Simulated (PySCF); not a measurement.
[PySCF 2.14: NMR shieldings at PBE0/pcSseg-1/GIAO; coordinates at the GFN2-xTB level; no relativistic terms; one conformer; isolated molecule; rapidly exchanging positions averaged]

Referencing at the same level of theory: 1H, 13C against TMS. Acid and N–H amide carbonyl carbons lie up to 10 ppm further downfield in solution (hydrogen bonding). Shifts are as computed. Against solution values, carbons near 30 ppm lie about +3 ppm off and those near 130 ppm about +5 ppm. Of 1211 compounds with measured shifts, 218 miss one by over three times the rms of a fit or turn the order of signals round; such compounds aren't used in these exercises. OH and NH positions are gas-phase values without hydrogen bonding to other molecules.

Question: Order these molecules by the shift of their most deshielded carbon-bound hydrogen, lowest δ first.
A. CCC(=O)OC
B. CC(C)C(=O)O
C. O=CN[SiH2][SiH3]

Answer: B (2.56 ppm, hydrogen on an sp3 CH α to a carbonyl), A (3.85 ppm, hydrogen on a methyl carbon bonded to O), C (8.24 ppm, hydrogen on an amide carbonyl carbon).

Question: Order these molecules by the shift of their most shielded carbon-bound hydrogen, lowest δ first.
A. O=CN[SiH2][SiH3]
B. COC(=O)C(C(F)(F)F)C(F)(F)F
C. CC(C)C(=O)O

Answer: C (1.25 ppm, hydrogen on a methyl carbon), B (3.81 ppm, hydrogen on an sp3 CH α to a carbonyl), A (8.24 ppm, hydrogen on an amide carbonyl carbon).

Question: How many 13C and 1H signals does each give (equivalence by symmetry and fast rotation, but not about amide C–N or C=N bonds)? `COC(=O)C(C(F)(F)F)C(F)(F)F`, `CCC(=O)OC`, `CC(C)C(=O)O`, `O=CN[SiH2][SiH3]`

Answer: COC(=O)C(C(F)(F)F)C(F)(F)F: 4 C, 2 H; CCC(=O)OC: 4 C, 3 H; CC(C)C(=O)O: 3 C, 3 H; O=CN[SiH2][SiH3]: 1 C, 4 H.

Time and hardware: 4 timed runs behind this (PBE0/pcSseg-1 NMR shielding; inputs of 12 to 17 atoms) needed 8.8 to 48 s of wall time each, on one thread (processor not recorded).
